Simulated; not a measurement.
The aim was a calculation of propane (C3H8), singlet, at a GFN2-xTB geometry with MP2/6-31G run with an electronic-structure code.

Here is a job for the program.
Input:
```yaml
crystal:
  periodic: [false, false, false]
  atoms:
    - {symbol: C, position_ang: [0.00019816, -0.00959544, 0.59262286]}
    - {symbol: C, position_ang: [0.00203840, 1.26473711, -0.24264066]}
    - {symbol: C, position_ang: [-0.00221431, -1.25621880, -0.28345724]}
    - {symbol: H, position_ang: [-0.88125307, -0.01855469, 1.23781232]}
    - {symbol: H, position_ang: [0.88208063, -0.02151901, 1.23717471]}
    - {symbol: H, position_ang: [0.00374846, 2.14435597, 0.39712642]}
    - {symbol: H, position_ang: [-0.00350616, -2.15608872, 0.32749829]}
    - {symbol: H, position_ang: [0.88367895, 1.30120929, -0.87915334]}
    - {symbol: H, position_ang: [-0.87993462, 1.30417409, -0.87851563]}
    - {symbol: H, position_ang: [-0.88428061, -1.27207466, -0.92022745]}
    - {symbol: H, position_ang: [0.87933296, -1.27503946, -0.92086516]}
basis:
  gaussian:
    orbitals: 6-31G
magnetization: {spin_polarized: true, initial_magnetization: 1}
correlation: {method: mp2}
```

What the program printed (banner, timings and long lists left out):

```
Error: a molecule whose nuclei and cores have a total charge of 26 cannot have a net charge of 0 together with 1 unpaired electrons
```

### Question
Diagnose this run.

### Answer
initial_magnetization was given the multiplicity, not the unpaired electrons. The program stops before any SCF cycle: `Error: a molecule whose nuclei and cores have a total charge of 26 cannot have a net charge of 0 together with 1 unpaired electrons`. Mend: 0.
```diff
     orbitals: 6-31G
-magnetization: {spin_polarized: true, initial_magnetization: 1}
+magnetization: {spin_polarized: false}
 correlation: {method: mp2}
```
The mended run converges to -118.49386 Eh.
